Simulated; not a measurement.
Removal energies from the flerovium ion Fl35+, [Xe] 4f14 5d10 5f(5/2: 1, 7/2: 0), by Delta-SCF beside the eigenvalue of the level emptied. Calculated with a radial shooting solver on a logarithmic mesh with Libxc functionals: Dirac Kohn-Sham, PBE, spin-unpolarised, spherical densities, finite nucleus; Fermi nuclear charge, rms radius of each element as measured or else 0.836 A^(1/3) + 0.57 fm. Sub-shells are occupied by j as written (lower j first in brackets).

removed from                                            final configuration  Delta-SCF (eV)  -eigenvalue (eV)
5f5/2                                                        [Xe] 4f14 5d10          1055.0            1034.3
5d5/2                       [Xe] 4f14 5d(3/2: 4, 5/2: 5) 5f(5/2: 1, 7/2: 0)          1265.4            1244.1
5d3/2                       [Xe] 4f14 5d(3/2: 3, 5/2: 6) 5f(5/2: 1, 7/2: 0)          1307.9            1286.0
5p3/2         [Kr] 4d10 4f14 5s2 5p(1/2: 2, 3/2: 3) 5d10 5f(5/2: 1, 7/2: 0)          1479.0            1456.6

Cost: 5 timed runs behind this needed 0.11 to 0.12 s of wall time each (median 0.12 s), on one thread (processor not recorded).
